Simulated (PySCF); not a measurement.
Compound: C2H5FO2Si.
Geometry (GFN2-xTB, Å), atoms numbered from 1 in this order:
```
atom  x, y, z in Å
O1     2.7054    0.7519   -0.3928
C2     2.2042   -0.3294   -0.4176
O3     0.9287   -0.5768   -0.2240
Si4   -0.1745    0.6389    0.0947
C5    -1.7669   -0.4067    0.2601
F6    -2.8368    0.4190    0.5381
H7     2.7617   -1.2622   -0.6090
H8    -0.2417    1.5466   -1.0441
H9     0.1729    1.2951    1.3493
H10   -2.0258   -0.9417   -0.6582
H11   -1.7218   -1.1320    1.0775
```

Method used: TDDFT B3LYP/def2-SVPD, vertical, gas phase, core orbitals frozen in the response in PySCF.

Ground-to-excited transition dipoles (e·a0, same axes as the geometry; the sign carries no meaning), for the states with f of 0.002 or more among the lowest 8:

```csv
state,E (eV),μx,μy,μz
S2,7.199,0.051,0.137,0.008
S4,7.325,-0.353,0.043,0.065
S5,7.819,-0.158,-0.297,-0.004
S6,7.924,-0.014,0.011,-0.141
S7,7.969,0.517,-0.007,-0.087
S8,8.000,0.639,-0.236,-0.136
```

(1) Work out the oscillator strengths.

(2) Label these states by symmetry in Cs.

(3) Which bond between heavy atoms lies closest to the direction of the S8 transition dipole?

(4) What angle do the transition dipoles of S4 and S8 make?

(5) What peak molar absorption coefficient would the strongest computed level give as a lone Gaussian band 0.5 eV wide at half height?

Results:

(1) f = (2/3) ΔE |μ|² with ΔE in hartree (27.2114 eV).

| state | \|μ\|² (au) | \|μ\| (D) | f |
| --- | --- | --- | --- |
| S2 | 0.021 | 0.37 | 0.004 |
| S4 | 0.131 | 0.92 | 0.023 |
| S5 | 0.113 | 0.85 | 0.022 |
| S6 | 0.020 | 0.36 | 0.004 |
| S7 | 0.275 | 1.33 | 0.054 |
| S8 | 0.483 | 1.77 | 0.095 |

(2) The ground state is totally symmetric, so the direction of μ fixes the label. Polarised normal to the mirror plane, so A″: S6. Polarised in the mirror plane, so A′: S2, S4, S5, S7 and S8.

(3) C5–F6, at 17° from it; next O3–Si4 at 27°.

(4) |cos θ| = |μa·μb| / (|μa| |μb|) = 0.97, so θ ≈ 13° (taken between 0 and 90°, since the signs are arbitrary).

(5) ε(max) = 2.175×10⁸ f / FWHM, with the width in cm⁻¹. S8: 2.175×10⁸ × 0.0946 / 4033 ≈ 5100 L mol⁻¹ cm⁻¹.

One conformer stands for the species.

The TDDFT B3LYP/def2-SVPD run behind this (11 atoms in its input) took 34 s on one thread (processor not recorded).
